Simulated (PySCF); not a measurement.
Geometry:
```
atom   x (Å)   y (Å)   z (Å)
 Zn1  -1.334   0.675   0.629
 Cl2  -2.997  -0.314  -0.281
  S3   0.054   2.199  -0.488
  C4  -0.162   1.585  -2.206
 Zn5   1.504   0.568   0.379
 Cl6   3.086  -0.452  -0.630
  S7   0.194  -0.074   2.228
  C8   0.081  -1.890   2.031
  H9  -0.997   0.873  -2.250
 H10   0.765   1.105  -2.544
 H11  -0.387   2.448  -2.845
 H12  -0.763  -2.248   2.636
 H13   1.013  -2.336   2.399
 H14  -0.077  -2.182   0.985
```

Geometry: PBE0-D3(BJ)/def2-SVP; GIAO shifts from PySCF 2.14, gas phase, non-relativistic, averaged over equivalent atoms.

At PBE/pcSseg-1 (pcSseg-2 on Zn) (306 basis functions, 93 s wall time on 1 thread of an Arm Neoverse V2, shared host):
| atoms | δ (ppm) |
| --- | --- |
| Cl2/Cl6 | -45.9 |
| S3/S7 | -91.7 |
| C4/C8 | 16.6 |
| H9/H10/H11/H12/H13/H14 | 2.47 |

Chemical shifts δ = σref − σ; ³⁵Cl (σ = 933.68 ppm) against HCl; CS2 for ³³S (σ = 490.84 ppm); ¹³C (σ = 180.03 ppm) and ¹H (σ = 31.20 ppm) vs TMS, all at this level.

Q: What do these become at PBE0/pcSseg-1 (pcSseg-2 on Zn)?

A: 
```json
{"atoms": "Cl2/Cl6", "δ at PBE0/pcSseg-1 (pcSseg-2 on Zn)": "-86.3", "change": "-40.4"}
{"atoms": "S3/S7", "δ at PBE0/pcSseg-1 (pcSseg-2 on Zn)": "-151.5", "change": "-59.8"}
{"atoms": "C4/C8", "δ at PBE0/pcSseg-1 (pcSseg-2 on Zn)": "14.6", "change": "-2.0"}
{"atoms": "H9/H10/H11/H12/H13/H14", "δ at PBE0/pcSseg-1 (pcSseg-2 on Zn)": "2.42", "change": "-0.05"}
```

Shifts are taken against calculated references (same method and geometry level): HCl for ³⁵Cl (σ = 943.27 ppm); ³³S (σ = 495.66 ppm) vs CS2; ¹³C (σ = 184.41 ppm) and ¹H (σ = 31.27 ppm) vs TMS.

The largest change is at S3/S7 (sulfur bonded to C, 2 Zn). Cost: 306 basis functions, 94 s wall time on 1 thread of an Arm Neoverse V2, shared host.
